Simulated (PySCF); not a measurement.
A database entry of computed molecular properties. Lists by class give the value and the number of equivalent atoms.

```json
{
 "name": "GeHMe3",
 "formula": "C3H10Ge",
 "smiles": "[H][Ge]([CH3])([CH3])[CH3]",
 "inchi": "InChI=1S/C3H10Ge/c1-4(2)3/h4H,1-3H3",
 "charge": 0,
 "multiplicity": 1,
 "geometry_level": "PBE0-D3(BJ)/def2-SVP",
 "atoms_angstrom": [
  ["Ge", 0.007, -0.005, 0.524],
  ["H", 0.024, 0.0, 2.073],
  ["C", 1.848, -0.014, -0.138],
  ["H", 2.406, 0.85, 0.252],
  ["H", 1.854, 0.038, -1.237],
  ["H", 2.372, -0.932, 0.168],
  ["C", -0.915, 1.601, -0.108],
  ["H", -1.959, 1.613, 0.24],
  ["H", -0.918, 1.635, -1.208],
  ["H", -0.418, 2.51, 0.263],
  ["C", -0.938, -1.599, -0.102],
  ["H", -1.98, -1.597, 0.254],
  ["H", -0.452, -2.515, 0.264],
  ["H", -0.95, -1.629, -1.202]
 ],
 "electronic_structure_code": "PySCF",
 "results": {
  "PBE0-D3(BJ)/def2-SVP geometry optimisation, gas phase": {
   "rotational_constants_GHz": [4.753, 4.739, 2.923]
  },
  "PBE0/def2-SVPD ground state and vertical TDDFT (core frozen in the response)": {
   "dipole_D": 0.51,
   "homo_eV": -8.33,
   "lumo_eV": 0.56,
   "S1_eV": 7.75,
   "strongest_line_of_15_singlets_eV": 8.97,
   "T1_tda_eV": 7.57,
   "polarisability_au": 69.9,
   "r2_bohr2_about_centre_of_nuclear_charge": 538.0,
   "singlets_eV_and_f": [
    [7.75, 0.052],
    [7.75, 0.053],
    [8.02, 0.003],
    [8.38, 0.0],
    [8.4, 0.034],
    [8.41, 0.033],
    [8.41, 0.039],
    [8.56, 0.088],
    [8.56, 0.086],
    [8.8, 0.079],
    [8.8, 0.079],
    [8.97, 0.307],
    [9.49, 0.051],
    [9.49, 0.038],
    [9.64, 0.003]
   ],
   "triplets_tda_eV": [7.57, 7.57, 7.74, 7.94]
  },
  "B3LYP/pcSseg-1 (pcSseg-2 on Ge) ground state and GIAO shieldings, non-relativistic": {
   "shift_vs_computed_TMS_C_by_class_ppm": [
    [-1.8, 3]
   ],
   "shift_vs_computed_TMS_H_by_class_ppm": [
    [4.19, 1],
    [0.24, 9]
   ],
   "shielding_other_nuclei_by_class_ppm": [
    ["Ge", 1350.9, 1]
   ]
  },
  "PBE/pcJ-1 Ge:pcSseg-1 indirect spin-spin coupling, non-relativistic, gas phase; spin–dipole term left out": {
   "largest_one_bond_couplings_by_class_Hz": [
    ["13C–1H", 122.8, 9]
   ]
  },
  "delta-SCF UKS SCAN, pcX-2 on the ionised atom, pcseg-1 elsewhere, spin-free X2C": {
   "core_binding_eV": [
    ["C1s", 289.97, 3]
   ]
  }
 }
}
```

The polarisability is 10.36 Å³ as a volume (1 au = 0.148185 Å³), or 1.17 au for each of the 60 electrons. No computed singlet falls in the visible range (750 to 380 nm, 1.65 to 3.26 eV); S1 lies 4.49 eV above its blue end.

 Relativistic effects, spin–orbit coupling among them, are left out (core-ionisation runs apart) although an element past zinc is present. Atoms bound to Ge lack the heavy atom's spin–orbit term in their shielding, so their NMR values are less reliable. NMR classes are plain means over equivalent atoms (diastereotopic ones count apart unless rotation or inversion swaps them), as if these changed places fast; in this geometry the members of some classes differ.

For the TDDFT job (PBE0/def2-SVPD), the run took 39 s wall (grids of density and orbitals included) on one thread, Arm Neoverse V1 (aarch64), shared host with 64 logical CPUs at a one-minute load of 41, and the process peaked at 0.84 GiB of memory.
